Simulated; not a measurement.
No1.75+, 100.25 electrons, occupied as [He] 2s2 2p(1/2: 2, 3/2: 3.25) 3s2 3p6 3d10 4s2 4p6 4d10 4f14 5s2 5p6 5d10 5f14 6s2 6p6 7s1 (fractional occupations, a model configuration). Method: Dirac Kohn-Sham, LDA (Slater exchange, Perdew-Wang correlation), spin-unpolarised, spherical densities, point nucleus; computed with a radial shooting solver on a logarithmic mesh with Libxc functionals.

Unscreened Slater integrals over Kohn-Sham orbitals (eV). Large and small components are both included.

\begin{tabular}{lr}
integral & value \\ \hline
F0(7s1/2,7s1/2) & 7.9854 \\
F0(7s1/2,5f7/2) & 10.089 \\
G3(7s1/2,5f7/2) & 0.55922 \\
F0(7s1/2,5f5/2) & 10.118 \\
G3(7s1/2,5f5/2) & 0.52181 \\
F0(7s1/2,6p3/2) & 9.6188 \\
G1(7s1/2,6p3/2) & 1.4040 \\
F0(5f7/2,5f7/2) & 24.394 \\
F2(5f7/2,5f7/2) & 12.000 \\
F4(5f7/2,5f7/2) & 7.8198 \\
F6(5f7/2,5f7/2) & 5.7395 \\
F0(5f7/2,5f5/2) & 24.803 \\
F2(5f7/2,5f5/2) & 12.216 \\
F4(5f7/2,5f5/2) & 7.9685 \\
G2(5f7/2,5f5/2) & 12.192 \\
G4(5f7/2,5f5/2) & 7.9557 \\
G6(5f7/2,5f5/2) & 5.8430 \\
F0(5f7/2,6p3/2) & 17.831 \\
F2(5f7/2,6p3/2) & 7.3024 \\
G2(5f7/2,6p3/2) & 4.3346 \\
G4(5f7/2,6p3/2) & 3.2354 \\
F0(5f5/2,5f5/2) & 25.231 \\
F2(5f5/2,5f5/2) & 12.456 \\
F4(5f5/2,5f5/2) & 8.1364 \\
F0(5f5/2,6p3/2) & 17.975 \\
F2(5f5/2,6p3/2) & 7.1980 \\
G2(5f5/2,6p3/2) & 4.0797 \\
G4(5f5/2,6p3/2) & 3.0751 \\
F0(6p3/2,6p3/2) & 15.354 \\
F2(6p3/2,6p3/2) & 8.3660 \\
\end{tabular}

The calculation behind this took 0.28 s on one thread (processor not recorded).
